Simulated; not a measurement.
Reactions of `BC(C)[SiH2]S`.

Isolated molecules relaxed with PBE0-D4/def2-TZVP; ΔE leaves out vibrations. CBS: MP2 limit from def2 TZ/QZ plus the TZ coupled-cluster correction, frozen cores. This one scheme is used for every species. Functionals use def2-TZVPP. def2 core potentials past Kr. For As, Br, I, Mo outer-core shells are correlated without core-valence functions, which leaves a few kJ/mol of doubt a bond. Scalar relativity is left out up to krypton. One conformer a species, not always the lowest. Close contacts that the SMILES don't draw, and that count in the energies: O···B 1.66 Å in `BC(O)O`; O···B 1.65 Å in `BC(O)OC`; Br···B 2.28 Å in `BC(C)Br`.

| reaction | HF/CBS(def2) (kJ/mol) | ωB97M-V (kJ/mol) | PBE0-D4 (kJ/mol) |
| --- | --- | --- | --- |
| `BC(C)[SiH2]S` + `[O]=[Mo]([OH])([OH])([Cl])[Cl]` → `C[O][Mo](=[O])([OH])([Cl])[Cl]` + `BC[SiH2]S` | -3 | 17 | 17 |
| `BC(C)[SiH2]S` + CH₃NH₂ → `BNC` + `CC[SiH2]S` | -155 | -143 | -141 |
| `BC(C)[SiH2]S` + `CC(N)F` → `BNC(C)F` + `CC[SiH2]S` | -140 | -124 | -121 |
| `BC(C)[SiH2]S` + `[AlH2][SH]` → `B[S][AlH2]` + `CC[SiH2]S` | -77 | -63 | -65 |
| `BC(C)[SiH2]S` + `C=CCN[SiH3]` → `BN([SiH3])CC=C` + `CC[SiH2]S` | -135 | -130 | -126 |
| `BC(C)[SiH2]S` + `[AsH3]` → `B[AsH2]` + `CC[SiH2]S` | -21 | -2 | -6 |
| `BC(C)[SiH2]S` + `BC(O)O` → `BC(O)OC` + `BC[SiH2]S` | 4 | 25 | 28 |
| `BC(C)[SiH2]S` + HI → `BI` + `CC[SiH2]S` | -74 | -52 | -55 |
| `BC(C)[SiH2]S` + HBr → `BC(C)Br` + `[SiH3]S` | 32 | 38 | 35 |

Give the CCSD(T)/CBS values in the same order. (Best estimate.)

The calculation gave: 15, -142, -125, -67, -133, -10, 26, -61, 34 kJ/mol.

Largest T1 diagnostic: 0.024, for `[O]=[Mo]([OH])([OH])([Cl])[Cl]`.

Wall times of runs on species here (2 to 16 atoms): PBE0-D4/def2-TZVPP single point (22 runs), 0.35 to 8 s each on 2 to 4 threads, plus one NVIDIA H100 GPU for one of the runs; PBE0-D4/def2-TZVP vibrational analysis (20 runs), 3.5 s to 4.2 min each on 2 to 4 threads, plus one NVIDIA H100 GPU for one of the runs. They ran on various AMD EPYC, Arm Neoverse and Intel Xeon processors (where recorded). Some hosts and some GPUs were shared with other jobs. The program was a development build.
